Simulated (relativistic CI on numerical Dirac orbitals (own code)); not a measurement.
**Calculated levels, Sg L**

Method of calculation: Dirac-Coulomb-Breit CI, separate exchange-only KLI orbitals for each configuration, model QED, unscaled Slater integrals (own radial code, finite nucleus).

CI space (outside the closed core [Ar] 3d10): 4s2 4p6 4d10 4f11, 4s2 4p6 4d9 4f12, 4s2 4p6 4d10 4f10 5s, 4s2 4p6 4d8 4f13, 4s2 4p6 4d10 4f9 5s2, 4s2 4p5 4d10 4f12, 4s2 4p6 4d10 4f10 5p, 4s2 4p6 4d10 4f10 5d, 4s2 4p4 4d10 4f13, 4s 4p6 4d10 4f12, 4s2 4p5 4d9 4f13, 4p6 4d10 4f13, 4s 4p6 4d9 4f13, 4s 4p5 4d10 4f13, 4s 4p6 4d10 4f11 5s, 4p6 4d10 4f12 5s. Levels of other configurations are missing.

The lowest level is 4s2 4p6 4d10 4f11 4I°_15/2, with 76 % of that term; Hund's rules for 4s2 4p6 4d10 4f11 give 4I° with J = 15/2, in agreement.

```tsv
No.	Configuration	Term	J	E (10³ cm⁻¹)	%	Next component (%)	Landé g
1	4s2 4p6 4d10 4f11	4I°	15/2	0.0	76	22 2K°	1.158
2	4s2 4p6 4d10 4f11	2G°	9/2	43.7	46	34 4F°	1.140
3	4s2 4p6 4d10 4f11	2H°	11/2	62.6	51	37 4G°	1.134
4	4s2 4p6 4d10 4f11	2P°	3/2	72.0	39	37 2D°	1.171
5	4s2 4p6 4d10 4f11	2D°	5/2	128.5	59	16 4D°	1.150
6	4s2 4p6 4d10 4f11	2F°	7/2	159.4	49	19 4D°	1.146
7	4s2 4p6 4d10 4f11	4I°	13/2	214.8	92	7 2K°	1.087
8	4s2 4p6 4d10 4f11	2H°	9/2	256.5	39	36 4F°	1.035
9	4s2 4p6 4d10 4f11	4G°	11/2	268.1	40	34 2H°	1.122
10	4s2 4p6 4d10 4f11	4F°	7/2	272.1	62	33 2G°	1.103
11	4s2 4p6 4d10 4f11	4S°	3/2	279.3	49	25 2D°	1.317
12	4s2 4p6 4d10 4f11	2K°	15/2	279.7	56	23 2L°	1.059
13	4s2 4p6 4d10 4f11	4G°	9/2	300.1	69	15 4F°	1.156
14	4s2 4p6 4d10 4f11	2D°	5/2	306.8	52	30 4F°	1.153
15	4s2 4p6 4d10 4f11	2P°	1/2	319.8	78	22 4D°	0.509
16	4s2 4p6 4d10 4f11	2I°	13/2	327.0	68	31 2K°	1.024
17	4s2 4p6 4d10 4f11	2I°	11/2	334.8	47	41 2H°	1.025
18	4s2 4p6 4d10 4f11	2L°	17/2	343.2	100		1.050
19	4s2 4p6 4d10 4f11	4D°	3/2	343.9	42	38 2D°	0.984
20	4s2 4p6 4d10 4f11	4D°	7/2	349.3	66	13 4G°	1.288
21	4s2 4p6 4d10 4f11	2F°	5/2	349.6	35	34 4G°	0.890
22	4s2 4p6 4d10 4f11	2H°	9/2	391.8	61	33 2G°	0.975
23	4s2 4p6 4d10 4f11	2G°	7/2	438.5	79	14 2F°	0.943
24	4s2 4p6 4d10 4f11	4I°	11/2	453.4	68	25 2H°	1.004
25	4s2 4p6 4d10 4f11	4I°	9/2	481.5	42	32 2G°	0.971
26	4s2 4p6 4d10 4f11	4F°	5/2	515.5	50	35 2D°	1.033
27	4s2 4p6 4d10 4f11	4F°	3/2	518.9	32	31 2P°	1.135
28	4s2 4p6 4d10 4f11	2G°	7/2	522.2	51	36 4G°	0.957
29	4s2 4p6 4d10 4f11	2K°	13/2	525.0	62	31 2I°	0.982
30	4s2 4p6 4d10 4f11	2F°	5/2	529.3	85	11 4G°	0.833
31	4s2 4p6 4d10 4f11	2L°	15/2	557.0	76	22 2K°	0.965
32	4s2 4p6 4d10 4f11	2D°	3/2	566.0	40	32 4D°	0.999
33	4s2 4p6 4d10 4f11	2F°	7/2	566.4	47	31 4G°	1.106
34	4s2 4p6 4d10 4f11	4D°	5/2	571.5	38	32 2D°	1.092
35	4s2 4p6 4d10 4f11	4D°	1/2	572.4	78	22 2P°	0.135
36	4s2 4p6 4d10 4f11	2H°	11/2	578.1	48	46 2I°	1.016
37	4s2 4p6 4d10 4f11	2G°	9/2	628.3	66	26 2H°	1.043
38	4s2 4p6 4d10 4f11	2H°	9/2	710.5	46	31 4I°	0.893
39	4s2 4p6 4d10 4f11	2F°	7/2	750.6	81	14 2G°	1.114
40	4s2 4p6 4d10 4f11	2D°	3/2	780.8	55	16 4F°	0.877
41	4s2 4p6 4d10 4f11	2F°	5/2	836.5	59	19 4G°	0.873
42	4f10(5I) 5s	6I	17/2	3250.8	53	37 4K	1.218
43	4f10(5I) 5s	4I	15/2	3275.5	38	26 2K	1.114
44	4f10(3G) 5s	4G	11/2	3319.3	48	19 6F	1.245
45	4f10(1D) 5s	2D	5/2	3333.6	27	25 4P	1.352
46	4f10(3G) 5s	2G	9/2	3335.1	32	18 2H	1.080
47	4f10(1D) 5s	2D	3/2	3341.0	36	17 2P	0.987
48	4f10(3H) 5s	4H	13/2	3361.1	47	27 6G	1.230
49	4f10(3H) 5s	2H	11/2	3379.4	32	19 4G	1.091
50	4f10(3F) 5s	4F	9/2	3379.9	53	16 6F	1.281
51	4f10(3F) 5s	4F	9/2	3389.0	37	26 2G	1.232
52	4f10(3F) 5s	2F	7/2	3393.7	31	23 4F	1.068
53	4f10(3F) 5s	2F	7/2	3399.4	28	26 2G	1.030
54	4f10(1D) 5s	2D	5/2	3441.4	30	23 4P	1.353
55	4f10(1D) 5s	2D	3/2	3448.4	35	18 4F	0.957
56	4f10(5I) 5s	6I	15/2	3470.7	65	11 4K	1.185
57	4f10(5I) 5s	4I	13/2	3486.1	40	31 6I	1.075
58	4f10(5I) 5s	6I	17/2	3503.8	37	25 2L	1.146
59	4f10(5I) 5s	4I	15/2	3519.6	37	27 2L	1.041
60	4f10(5F) 5s	6F	11/2	3530.5	43	19 4H	1.237
61	4f10(5G) 5s	6G	13/2	3536.8	39	30 4H	1.245
62	4f10(3P) 5s	4P	1/2	3538.0	41	24 2S	2.158
63	4f10(5F) 5s	6F	9/2	3538.7	28	26 4G	1.161
64	4f10(5F) 5s	6F	7/2	3539.6	29	17 4G	1.103
65	4f10(3L) 5s	4L	19/2	3542.4	79	18 4M	1.130
66	4f10(5F) 5s	4F	9/2	3544.8	29	24 4H	1.052
67	4f10(5S) 5s	6S	5/2	3548.1	31	26 4F	1.446
68	4f10(3D) 5s	4D	1/2	3548.5	53	28 6F	0.071
69	4f10(5F) 5s	4F	7/2	3552.8	35	22 4D	1.172
70	4f10(5G) 5s	6G	11/2	3556.9	30	22 2H	1.154
```

Energies count from the lowest computed level; ° marks odd parity. Percentages are summed over parent terms; the parents shown are those of the largest component, closed shells are left out there.

The mean weight of the leading LS term, summed over parents, in these 70 levels is 50 %, and that of the leading jj configuration (from the same eigenvectors) 96 %, so jj coupling describes them better and the LS labels are nominal.

At this charge energies of transitions that change n are usually good to better than 1 %, and those within a shell (Δn = 0) to a few per cent.

LS names give the leading component of a level, which can be under half, so a name can repeat, a term be missing and a line seem to break the LS rules.

Cost: the run behind this took 3 s of wall time on one thread (processor not recorded).
